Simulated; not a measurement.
The mendelevium ion Md+ inside a hard spherical wall (all orbitals vanish at R), configuration held at [Rn] 5f13 7s1 and not refilled when levels cross. All-electron calculation, scalar-relativistic Kohn-Sham, LDA (Slater exchange, Perdew-Wang correlation), spin-polarised, spherical densities, point nucleus; open shells are filled with parallel spins first (spin-orbit coupling, left out, can overturn this in heavy ions). Program: a radial shooting solver on a logarithmic mesh with Libxc functionals. Eigenvalues in eV for spin up, with the zero of energy where the potential of the charges vanishes at infinity; a dash marks a level that is unbound or too diffuse for the functional's potential to be trusted. A positive occupied level is held by the wall or, in an anion where self-interaction has pushed it up, behind a barrier. The pressure on the wall is -dE/dV.

[
 {"R (bohr)": "free", "E (hartree)": "-35636.5631", "kinetic (hartree)": "44054.336", "e(6s)": "-69.590", "e(6p)": "-32.721", "e(5f)": "-12.810", "e(7s)": "-10.315", "e(6d, empty)": "-6.682", "e(7p, empty)": "-5.486", "pressure (GPa)": "0"},
 {"R (bohr)": "20", "E (hartree)": "-35636.5631", "kinetic (hartree)": "44054.336", "e(6s)": "-69.590", "e(6p)": "-32.721", "e(5f)": "-12.810", "e(7s)": "-10.315", "e(6d, empty)": "-6.682", "e(7p, empty)": "-5.486", "pressure (GPa)": "< 0.0001"},
 {"R (bohr)": "12", "E (hartree)": "-35636.5630", "kinetic (hartree)": "44054.336", "e(6s)": "-69.589", "e(6p)": "-32.720", "e(5f)": "-12.809", "e(7s)": "-10.315", "e(6d, empty)": "-6.681", "e(7p, empty)": "-5.476", "pressure (GPa)": "0.000119"},
 {"R (bohr)": "7", "E (hartree)": "-35636.5568", "kinetic (hartree)": "44054.397", "e(6s)": "-69.378", "e(6p)": "-32.519", "e(5f)": "-12.601", "e(7s)": "-10.026", "e(6d, empty)": "-6.384", "e(7p, empty)": "-4.341", "pressure (GPa)": "0.391"},
 {"R (bohr)": "6", "E (hartree)": "-35636.5404", "kinetic (hartree)": "44054.514", "e(6s)": "-69.054", "e(6p)": "-32.216", "e(5f)": "-12.278", "e(7s)": "-9.420", "e(6d, empty)": "-5.892", "e(7p, empty)": "-2.738", "pressure (GPa)": "1.87"},
 {"R (bohr)": "5", "E (hartree)": "-35636.4814", "kinetic (hartree)": "44054.860", "e(6s)": "-68.301", "e(6p)": "-31.528", "e(5f)": "-11.513", "e(7s)": "-7.582", "e(6d, empty)": "-4.633", "e(7p, empty)": "1.243", "pressure (GPa)": "9.99"},
 {"R (bohr)": "4", "E (hartree)": "-35636.2351", "kinetic (hartree)": "44056.178", "e(6s)": "-66.250", "e(6p)": "-29.650", "e(5f)": "-9.335", "e(7s)": "-1.490", "e(6d, empty)": "-1.027", "e(7p, empty)": "12.262", "pressure (GPa)": "72.2"},
 {"R (bohr)": "3.5", "E (hartree)": "-35635.8354", "kinetic (hartree)": "44058.254", "e(6s)": "-63.784", "e(6p)": "-27.260", "e(5f)": "-6.605", "e(7s)": "6.423", "e(6d, empty)": "3.322", "e(7p, empty)": "24.919", "pressure (GPa)": "235"},
 {"R (bohr)": "3", "E (hartree)": "-35634.7699", "kinetic (hartree)": "44063.551", "e(6s)": "-58.801", "e(6p)": "-21.976", "e(5f)": "-0.909", "e(7s)": "23.326", "e(6d, empty)": "12.250", "e(7p, empty)": "49.510", "pressure (GPa)": "896"},
 {"R (bohr)": "2.5", "E (hartree)": "-35631.5411", "kinetic (hartree)": "44078.399", "e(6s)": "-47.848", "e(6p)": "-8.958", "e(5f)": "11.664", "e(7s)": "62.657", "e(6d, empty)": "32.597", "e(7p, empty)": "101.68", "pressure (GPa)": "4140"},
 {"R (bohr)": "2", "E (hartree)": "-35620.1203", "kinetic (hartree)": "44125.751", "e(6s)": "-19.278", "e(6p)": "28.163", "e(5f)": "41.558", "e(7s)": "164.60", "e(6d, empty)": "86.276", "e(7p, empty)": "226.63", "pressure (GPa)": "24600"}
]

Time and hardware: 11 timed runs behind this needed 0.37 to 0.46 s of wall time each (median 0.41 s), on one thread (processor not recorded).
